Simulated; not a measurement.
Reactions of `[TeH]B1CS1`.

Computed with an electronic-structure code on PBE0-D4/def2-TZVP structures; ΔE is electronic, products minus reactants. CCSD(T)/CBS is the MP2 limit (def2-TZVPP, def2-QZVPP) plus CCSD(T) − MP2 in def2-TZVPP, frozen cores. This one scheme is used for every species. def2 core potentials past Kr. For Te outer-core shells are correlated without core-valence functions, which leaves a few kJ/mol of doubt a bond. One conformer a species, not always the lowest.

(1) Order these by ΔE at CCSD(T)/CBS, lowest first. (Best estimate.)
A. `[TeH]B1CS1` + `CCl` → `ClC[TeH]` + `B1CS1`
B. `[TeH]B1CS1` + `N[SiH2][AlH2]` → `B1CS1` + `N[SiH2][AlH][TeH]`
C. `[TeH]B1CS1` + `F[SiH3]` → `F[SiH2][TeH]` + `B1CS1`
D. `[TeH]B1CS1` + `CO[SiH3]` → `[SiH3]OC[TeH]` + `B1CS1`
E. `[TeH]B1CS1` + `BO` → `OB[TeH]` + `B1CS1`

Largest T1 diagnostic: 0.016, for `B1CS1`.

Results:

(1) B (-0.70 eV), C (+0.02 eV), E (+0.12 eV), D (+0.98 eV), A (+1.12 eV).

Wall times of runs on species here: PBE0-D4/def2-TZVP vibrational analysis (10 runs), 7.5 s to 1.9 min each. They ran on 2 threads of various AMD EPYC, Arm Neoverse and Intel Xeon processors (where recorded). Some shared hosts; development build.
